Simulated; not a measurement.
The numbers below are computed, except where a source is named.
Ionisation ladder of fermium, from Fm88+ to Fm99+. Each ion is in the ground configuration listed by NIST, and IE = E(next ion) - E(this ion), with E = 0 for the bare nucleus. Code: a radial shooting solver on a logarithmic mesh with Libxc functionals. Model: scalar-relativistic Kohn-Sham, BLYP, spin-polarised, spherical densities, finite nucleus; open shells are filled with parallel spins first (spin-orbit coupling, left out, can overturn this in heavy ions); Fermi nuclear charge, rms radius 5.89 fm (estimated from 0.836 A^(1/3) + 0.57 fm).

species  configuration  IE, Delta-SCF (eV)  <r> HOMO (bohr)  IE, NIST (eV)    kind  error (eV)
Fm88+         [Ne] 3s2             14901.8            0.122          14800  theory      +101.8
Fm89+         [Ne] 3s1             15105.0            0.121          15000  theory      +105.0
Fm90+             [Ne]               31817           0.0473          30300  theory     +1517.5
Fm91+     [He] 2s2 2p5               32296           0.0471          30800  theory     +1496.0
Fm92+     [He] 2s2 2p4               32766           0.0469          31300  theory     +1465.7
Fm93+     [He] 2s2 2p3               33397           0.0466          31800  theory     +1596.6
Fm94+     [He] 2s2 2p2               33887           0.0464          38400  theory     -4513.4
Fm95+     [He] 2s2 2p1               34367           0.0462          39100  theory     -4733.1
Fm96+         [He] 2s2               40098           0.0487          40000  theory       +98.5
Fm97+         [He] 2s1               40618           0.0486          40482  theory      +135.7
Fm98+             [He]              158982           0.0119         158171  theory      +811.0
Fm99+              1s1              161190           0.0119         160808  theory      +381.7

Reference values: NIST Atomic Spectra Database (exp. = measured, semi-emp. = semi-empirical, theory = theoretical value adopted there). Errors are taken from the NIST values before rounding. The ionisation energy per charge of the ion left behind rises most, in proportion, at Fm98+ ([He]), from 414.47 to 1605.9 eV. Open shells are spherical and high-spin; term and fine-structure splittings are not resolved. Spin-orbit splitting is averaged out at the scalar-relativistic level.

Cost: 12 timed runs behind this needed 0.05 to 0.14 s of wall time each (median 0.11 s), on one thread (processor not recorded).
